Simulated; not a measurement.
A structure relaxed at r2SCAN-D4/def2-SVP, charge 0, singlet:

Cartesian coordinates in Å:
```
C -0.113 -6.504 -1.942
C 0.488 -5.359 -1.552
C -0.208 -4.136 -1.246
C 0.407 -2.981 -0.852
C -0.277 -1.765 -0.547
C 0.342 -0.607 -0.152
C -0.341 0.607 0.152
C 0.278 1.765 0.547
C -0.407 2.981 0.852
C 0.208 4.136 1.246
C -0.488 5.359 1.552
C 0.113 6.505 1.941
H -1.201 -6.564 -2.051
H 0.463 -7.407 -2.161
H 1.582 -5.336 -1.454
H -1.303 -4.145 -1.340
H 1.502 -2.976 -0.760
H -1.372 -1.768 -0.639
H 1.437 -0.605 -0.061
H -1.436 0.604 0.062
H 1.373 1.768 0.638
H -1.502 2.975 0.761
H 1.302 4.146 1.339
H -1.582 5.335 1.455
H -0.463 7.407 2.162
H 1.201 6.565 2.048
```

Question: Give its formula, name or SMILES and point group.

Answer: `C=C/C=C/C=C/C=C/C=C/C=C`. Point group C2h (tolerance 0.1 Å).

Question: Summarise the bond lengths by kind (pairs closer than 1.2 times the sum of covalent radii, bridged metal pairs left out).

Answer: 11 × C–C 1.35 to 1.44 Å; 14 × C–H 1.09 to 1.10 Å.

The restricted singlet is unstable towards broken spin symmetry at other levels; at r2SCAN-D4/def2-SVP this wasn't settled.

The r2SCAN-D4/def2-SVP relaxation behind this (26 atoms in its input) needed 31 s on 4 threads of Arm Neoverse V2. The command was `dft run in.yaml --threads 4 --pin off --events-out ev --progress --plain --max-ram 6963MiB`. The host was shared with other jobs. The program was a development build.
